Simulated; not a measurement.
C6H4Cl, charge +1, singlet, at a GFN2-xTB geometry (a state made from the parent by changing its charge); B3LYP/3-21G.

The input:
Input:
```yaml
crystal:
  periodic: [false, false, false]
  atoms:
    - {symbol: Cl, position_ang: [1.93825069, 1.04882747, 0.02645322]}
    - {symbol: C, position_ang: [0.45458217, 0.24089651, 0.00614659]}
    - {symbol: C, position_ang: [0.46445102, -1.19249117, -0.00999275]}
    - {symbol: C, position_ang: [-0.76461497, -1.66688391, -0.02461017]}
    - {symbol: C, position_ang: [-2.01873151, -1.25018804, -0.02933668]}
    - {symbol: C, position_ang: [-1.96135740, 0.16892572, -0.01285265]}
    - {symbol: C, position_ang: [-0.78457867, 0.88006295, 0.00404910]}
    - {symbol: H, position_ang: [1.38960991, -1.74343539, -0.00926089]}
    - {symbol: H, position_ang: [-2.94210276, -1.79994508, -0.04250556]}
    - {symbol: H, position_ang: [-2.92020087, 0.67064053, -0.01439491]}
    - {symbol: H, position_ang: [-0.81607190, 1.96074060, 0.01603603]}
basis:
  gaussian:
    orbitals: 3-21G.json
hamiltonian:
  xc: b3lyp
total_charge: 1
```
The basis file holds 3-21G in the JSON format of the Basis Set Exchange.

The log (banner, timings and long lists left out):

```
Functional definition: B3LYP
999 factors; integrals over basis functions are off by at most 9.3e-4 eV
mean field evaluation 1: about -18696.8625 eV, gradient 5.3e1 eV
mean field evaluation 2: about -18692.5794 eV, gradient 6.5e1 eV
mean field evaluation 4: about -18703.6571 eV, gradient 4.9e0 eV
mean field evaluation 8: about -18703.8289 eV, gradient 6.6e-1 eV
mean field evaluation 16: about -18703.8301 eV, gradient 4.6e-5 eV
mean field -18703.83011633 eV, -687.3530788638 hartree, gradient 4.6e-5 eV, S^2 0.000000; 0 other end points of the search recorded, 0 dependent functions left out
reference -18703.83032617 eV, -687.3530865751 hartree; 28, 28 occupied and 47, 47 virtual orbitals, 999 factors
Total energy: -18703.83032617 eV, -687.3530865751 hartree
```
